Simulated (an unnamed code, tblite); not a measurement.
Series AuX(CO): gap (eV) at several levels, gas phase, relaxed structures; the unnamed code, xTB through tblite. Core potentials for Au, I in the def2 sets, no spin–orbit coupling. Singlets are spin-restricted. Names give formal oxidation states. The structures are stationary points that may keep the symmetry of their start.

```json
{"species": "Au(CO)Br (AuCBrO)", "state": "singlet", "geometry": "r2SCAN-D4/def2-SVP", "GFN1-xTB": "2.74", "GFN2-xTB": "1.33", "PBE-D4/def2-SVP": "3.34", "PBE-D4/def2-TZVP": "3.43", "PBE0-D4/def2-SVP": "5.23", "PBE0-D4/def2-TZVP": "5.36"}
{"species": "Au(CO)Cl (AuCClO)", "state": "singlet", "geometry": "PBE-D4/def2-TZVP", "GFN1-xTB": "2.83", "GFN2-xTB": "1.58", "PBE-D4/def2-SVP": "3.70", "PBE-D4/def2-TZVP": "3.80", "PBE0-D4/def2-SVP": "5.71", "PBE0-D4/def2-TZVP": "5.84"}
{"species": "Au(CO)(SH) (CHAuOS)", "state": "singlet", "geometry": "PBE-D4/def2-TZVP", "GFN1-xTB": "2.10", "GFN2-xTB": "0.87", "PBE-D4/def2-SVP": "2.53", "PBE-D4/def2-TZVP": "2.60", "PBE0-D4/def2-SVP": "4.34", "PBE0-D4/def2-TZVP": "4.44"}
{"species": "Au(CO)Me (C2H3AuO)", "state": "singlet", "geometry": "PBE0-D4/def2-SVP", "GFN1-xTB": "1.92", "GFN2-xTB": "1.30", "PBE-D4/def2-SVP": "3.60", "PBE-D4/def2-TZVP": "3.62", "PBE0-D4/def2-SVP": "5.50", "PBE0-D4/def2-TZVP": "5.53"}
{"species": "Au(CO)(SiH3) (CH3AuOSi)", "state": "singlet", "geometry": "PBE-D4/def2-SVP", "GFN1-xTB": "1.63", "GFN2-xTB": "0.93", "PBE-D4/def2-SVP": "3.24", "PBE-D4/def2-TZVP": "3.22", "PBE0-D4/def2-SVP": "5.02", "PBE0-D4/def2-TZVP": "5.01"}
{"species": "Au(CO)(SeMe) (C2H3AuOSe)", "state": "singlet", "geometry": "PBE-D4/def2-SVP", "GFN1-xTB": "1.56", "GFN2-xTB": "0.71", "PBE-D4/def2-SVP": "1.93", "PBE-D4/def2-TZVP": "1.99", "PBE0-D4/def2-SVP": "3.60", "PBE0-D4/def2-TZVP": "3.69"}
{"species": "Au(CO)(OMe) (C2H3AuO2)", "state": "singlet", "geometry": "r2SCAN-D4/def2-SVP", "GFN1-xTB": "2.46", "GFN2-xTB": "1.54", "PBE-D4/def2-SVP": "2.77", "PBE-D4/def2-TZVP": "2.87", "PBE0-D4/def2-SVP": "4.79", "PBE0-D4/def2-TZVP": "4.93"}
{"species": "Au(CO)(vinyl) (C3H3AuO)", "state": "singlet", "geometry": "B3LYP-D4/def2-SVP", "GFN1-xTB": "1.79", "GFN2-xTB": "1.09", "PBE-D4/def2-SVP": "3.20", "PBE-D4/def2-TZVP": "3.23", "PBE0-D4/def2-SVP": "5.05", "PBE0-D4/def2-TZVP": "5.07"}
```

(1) Estimate the rows for Au(CO)H (CHAuO) (singlet, PBE0-D4/def2-TZVP geometry); Au(CO)I (AuCIO) (singlet, PBE0-D4/def2-SVP geometry); Au(CO)(CN) (AuC2NO) (singlet, PBE-D4/def2-SVP geometry); Au(CO)(SMe) (C2H3AuOS) (singlet, PBE-D4/def2-SVP geometry).

(1) 
```tsv
species	state	geometry	GFN1-xTB	GFN2-xTB	PBE-D4/def2-SVP	PBE-D4/def2-TZVP	PBE0-D4/def2-SVP	PBE0-D4/def2-TZVP
Au(CO)H (CHAuO)	singlet	PBE0-D4/def2-TZVP	2.19	2.38	3.74	3.76	5.66	5.70
Au(CO)I (AuCIO)	singlet	PBE0-D4/def2-SVP	2.62	1.44	2.91	2.98	4.66	4.76
Au(CO)(CN) (AuC2NO)	singlet	PBE-D4/def2-SVP	2.08	0.94	3.73	3.81	5.84	5.88
Au(CO)(SMe) (C2H3AuOS)	singlet	PBE-D4/def2-SVP	1.82	0.69	2.11	2.16	3.85	3.92
```

Over the 12 species that have every level, the mean is 2.14 at GFN1-xTB, 1.23 at GFN2-xTB, 3.07 at PBE-D4/def2-SVP, 3.12 at PBE-D4/def2-TZVP, 4.94 at PBE0-D4/def2-SVP, 5.01 at PBE0-D4/def2-TZVP. Orbital gaps grow with the share of exact exchange and aren't one observable across functionals.

Run times (wall time, on various AMD EPYC, Arm Neoverse and Intel Xeon processors): PBE0-D4/def2-SVP single point in the unnamed code (12 runs, 4 to 8 atoms), 0.4 to 3.3 s each on 2 to 4 threads; PBE-D4/def2-TZVP relaxation in the unnamed code (2 runs, 4 to 5 atoms), 3.7 to 9 s each on 4 threads; PBE0-D4/def2-TZVP relaxation in the unnamed code (4 atoms), 7 s on 4 threads; PBE0-D4/def2-SVP relaxation in the unnamed code (2 runs, 4 to 7 atoms), 14 to 19 s each on 2 to 4 threads; B3LYP-D4/def2-SVP relaxation in the unnamed code (8 atoms), 23 s on 4 threads. The times give a sense of scale, and aren't a controlled comparison. The hosts were shared, so the times are rough. The unnamed code was a development build.
